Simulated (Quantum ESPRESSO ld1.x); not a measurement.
The actinium ion Ac4+, 85 electrons, occupied as [Hg] 6p4 7s1 (not the ground configuration).

Method: scalar-relativistic Kohn-Sham, LDA (Slater exchange, VWN5 correlation), spin-unpolarised, spherical densities, point nucleus; computed with ld1.x of Quantum ESPRESSO 7.5.

Energy parts (eV):
| part | energy |
|---|---|
| total | -698976.5 |
| kinetic | 811970.7 |
| electron-nucleus | -1757951.8 |
| Hartree | 258719.0 |
| exchange-correlation | -11714.4 |

Orbitals (lengths in bohr, moments of r in powers of bohr; r(90%) holds 90 % of the orbital's charge):
| orbital | occ. | eigenvalue (eV) | r(90%) |
|---|---|---|---|
| 1s | 2 | -107085 | 0.0264 |
| 2s | 2 | -19803.1 | 0.0939 |
| 2p | 6 | -16634.8 | 0.0910 |
| 3s | 2 | -4968.31 | 0.228 |
| 3p | 6 | -4081.59 | 0.238 |
| 3d | 10 | -3273.73 | 0.223 |
| 4s | 2 | -1263.97 | 0.483 |
| 4p | 6 | -974.008 | 0.524 |
| 4d | 10 | -669.403 | 0.559 |
| 4f | 14 | -341.456 | 0.590 |
| 5s | 2 | -302.917 | 1.01 |
| 5p | 6 | -215.020 | 1.15 |
| 5d | 10 | -119.796 | 1.39 |
| 6s | 2 | -78.3414 | 2.19 |
| 6p | 4 | -55.9979 | 2.62 |
| 6d | 0 | -33.0639 | 3.54 |
| 7s | 1 | -30.5379 | 4.40 |
| 7p | 0 | -23.8468 | 5.18 |

The highest occupied level is 7s at -30.538 eV. The configuration is held as typed, so some empty levels lie below it. The density falls to 0.001 e/bohr^3 at r = 4.20 bohr. Summed over all electrons, <r^2> = 53.08 bohr^2, which gives a Langevin (diamagnetic) susceptibility term of -42 x 10^-6 cm^3/mol.

Run time: the calculation behind this needed 0.81 s of wall time on one thread of Intel Xeon at 2.6 GHz. The host was shared with other jobs.
